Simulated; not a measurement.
A set of 12 reactions (silylene extrusion), with CCSD(T)/CBS values in kJ/mol:

```tsv
reaction	ΔE
`C=C(C)[SiH2]F` → `C=C(C)F` + `[SiH2]`	428.9
`CO[SiH2]SC` → CH₃SH + `CO[SiH]`	250.8
`C[SiH](F)[SiH2]Cl` → `C[Si]F` + `[SiH3]Cl`	186.4
`C=C[SiH2][SiH2]O` → `C=C[SiH2]O` + `[SiH2]`	223.3
`O[Si@@H](F)[C@@H]1CO1` → `C1CO1` + `O[Si]F`	140.4
`C[Si](N)(S)Cl` → `N[Si]Cl` + CH₃SH	258.4
`C[SiH2]C(O)(F)F` → `OC(F)F` + `C[SiH]`	208.8
`C[SiH](S)O[SiH3]` → CH₄ + `[SiH3]O[Si]S`	150.1
`BC([SiH3])[SiH2]F` → `BC[SiH3]` + `F[SiH]`	227.6
`C[SiH](N)CS` → `NCS` + `C[SiH]`	367.8
`B[SiH2][SiH](N)F` → `B[SiH2]N` + `F[SiH]`	235.3
`F[SiH2][GeH]([F])[Cl]` → `[F][GeH2][Cl]` + `F[SiH]`	204.5
```

Gas-phase electronic energies from the program, PBE0-D4/def2-TZVP geometries. CCSD(T)/CBS adds triple-zeta CCSD(T) − MP2 to the extrapolated MP2 energy (def2 sets, frozen cores). This one scheme is used for every species. Functionals use def2-TZVPP. B3LYP here is the variant with VWN-RPA as its local correlation; programs differ in this. For Ge outer-core shells are correlated without core-valence functions, which leaves a few kJ/mol of doubt a bond. Scalar relativity is left out up to krypton. Each species was taken in one conformer, which may not be the lowest.

**Question.** Give the mean, mean absolute and largest difference (level minus CCSD(T)/CBS, kJ/mol) for: ωB97X-V, ωB97M-V, B2PLYP, PBE, r2SCAN, B3LYP, HF/def2-TZVPP, CCSD(T)/def2-TZVPP, HF/def2-QZVPP, MP2/def2-QZVPP, SCS-MP2/def2-QZVPP, HF/CBS(def2), MP2/CBS(def2), CCSD/CBS(def2). (Estimate.)

**Answer.** The program gave:
```tsv
level	mean	mean absolute	largest
ωB97X-V	6.6	7.5	12.9
ωB97M-V	-8.9	8.9	-15.6
B2PLYP	-11.3	11.3	-16.9
PBE	-13.4	15.4	-30.9
r2SCAN	13.2	13.2	24.4
B3LYP	-25.4	25.4	-36.4
HF/def2-TZVPP	-19.9	19.9	-28.5
CCSD(T)/def2-TZVPP	-7.2	7.2	-11.5
HF/def2-QZVPP	-20.0	20.0	-29.5
MP2/def2-QZVPP	14.6	14.6	26.4
SCS-MP2/def2-QZVPP	2.3	3.4	11.8
HF/CBS(def2)	-20.0	20.0	-29.7
MP2/CBS(def2)	17.7	17.7	30.4
CCSD/CBS(def2)	-3.2	3.4	-5.5
```

The largest T1 diagnostic in the set is 0.015, for `CO[SiH]` (customary mark 0.02).

CCSD(T)/CBS is a level of theory with its own doubt, and the functionals carry their triple-zeta basis error, so these figures describe this set and don't rank the functionals.

Wall times of runs on species here (3 to 14 atoms): PBE0-D4/def2-TZVPP single point (31 runs), 0.25 to 12 s each on 2 to 4 threads, plus one NVIDIA H100 GPU for one of the runs; wB97M-V/def2-TZVPP single point (31 runs), 0.85 to 23 s each on 2 to 4 threads, plus one NVIDIA H100 GPU for one of the runs; PBE0-D4/def2-TZVP relaxation (31 runs), 0.85 s to 6.5 min each on 2 to 4 threads, plus one NVIDIA H100 GPU for one of the runs; PBE0-D4/def2-TZVP vibrational analysis (23 runs), 0.9 s to 4.3 min each on 2 to 4 threads, plus one NVIDIA H100 GPU for one of the runs. They ran on various AMD EPYC, Arm Neoverse and Intel Xeon processors (where recorded). Some hosts and some GPUs were shared, and the program was a development build.
